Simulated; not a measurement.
Molecular dynamics, step by step

CH$_{11}$AlN$_{2}$, closed shell, PBE0-D4/6-31G. Settings (timestep in fs, temperature in K; T counts 39 degrees of freedom):

```yaml
hamiltonian: {xc: pbe0, dispersion: d4}
md: {n_steps: 60, timestep: 0.5, temperature: 1500, ensemble: nvt_nose_hoover, seed: 322, initial_velocities: maxwell_boltzmann}
```

Start, the saddle point found with PBE0-D4 in triple zeta (not stationary at another level):

Al1  (-0.393, 0.055, -0.346)
C2  (0.484, -1.984, -0.700)
H3  (0.026, 0.663, -1.770)
H4  (-1.838, -0.446, 0.139)
H5  (-1.366, 2.142, 1.180)
N6  (-1.005, 2.083, 0.234)
H7  (0.960, -1.031, 0.346)
N8  (1.017, 0.018, 1.018)
H9  (-0.324, -2.067, -1.439)
H10  (1.416, -2.112, -1.263)
H11  (0.360, -2.848, -0.037)
H12  (-1.760, 2.334, -0.396)
H13  (-0.273, 2.776, 0.125)
H14  (0.812, -0.109, 2.000)
H15  (1.884, 0.526, 0.912)
(Å)

```
step  time (fs)  potential energy less the start (meV)  kinetic energy (meV)  T (K)
   0       0.00                                    0.0                2520.6   1500
   4       2.00                                  909.4                1629.9    970
   8       4.00                                 1078.5                1451.8    864
  12       6.00                                 1365.5                1168.8    696
  16       8.00                                 1311.1                1230.3    732
  20      10.00                                  305.3                2224.2   1324
  24      12.00                                  375.5                2159.0   1285
  28      14.00                                 1161.8                1392.6    829
  32      16.00                                  279.2                2254.8   1342
  36      18.00                                  435.8                2114.5   1258
  40      20.00                                  783.5                1777.0   1058
  44      22.00                                  377.0                2181.8   1298
  48      24.00                                  -39.4                2607.9   1552
  52      26.00                                 -173.2                2733.2   1627
  56      28.00                                  182.1                2393.8   1425
  60      30.00                                   21.8                2567.1   1528
```

Step 32, positions (Å) and forces (eV/Å):

```csv
atom,x,y,z,Fx,Fy,Fz
Al1,-0.380,0.177,-0.341,-0.939,-0.065,1.412
C2,0.571,-2.141,-0.651,0.009,-0.875,-5.286
H3,-0.306,0.525,-1.865,0.285,-0.050,-0.660
H4,-1.543,-0.679,0.423,-0.506,0.440,-0.361
H5,-1.118,1.858,1.226,1.074,0.992,-0.939
N6,-0.957,2.088,0.221,-3.477,-3.227,1.983
H7,0.730,-1.494,0.165,0.170,0.268,1.617
N8,0.883,0.009,1.004,-0.710,1.867,3.149
H9,-0.446,-2.114,-1.152,0.530,-0.864,1.398
H10,1.108,-1.709,-1.580,0.282,-0.740,1.405
H11,0.979,-3.139,-0.449,-0.482,0.066,-0.139
H12,-1.892,2.190,-0.160,0.365,0.760,-0.601
H13,-0.232,2.642,-0.081,1.610,2.042,-0.319
H14,0.555,0.214,2.047,1.215,-0.665,-3.063
H15,1.859,0.202,0.858,0.572,0.051,0.406
```

Last step (60):

Al1  (-0.429, 0.265, -0.307)
C2  (0.684, -2.418, -0.836)
H3  (-0.204, 0.210, -1.888)
H4  (-2.055, -0.193, 0.178)
H5  (-0.908, 2.200, 1.212)
N6  (-0.952, 2.075, 0.222)
H7  (0.961, -2.052, 0.247)
N8  (0.865, 0.146, 1.082)
H9  (-0.405, -2.833, -0.638)
H10  (0.982, -1.814, -1.568)
H11  (1.235, -3.342, -0.851)
H12  (-1.878, 2.470, 0.057)
H13  (-0.295, 2.838, -0.187)
H14  (0.605, 0.441, 1.932)
H15  (1.817, -0.227, 1.144)
(Å)

Time: 30 s of wall clock on 8 CPU threads of an Arm Neoverse V2; the host was shared. Peak host memory: 0.68 GiB.
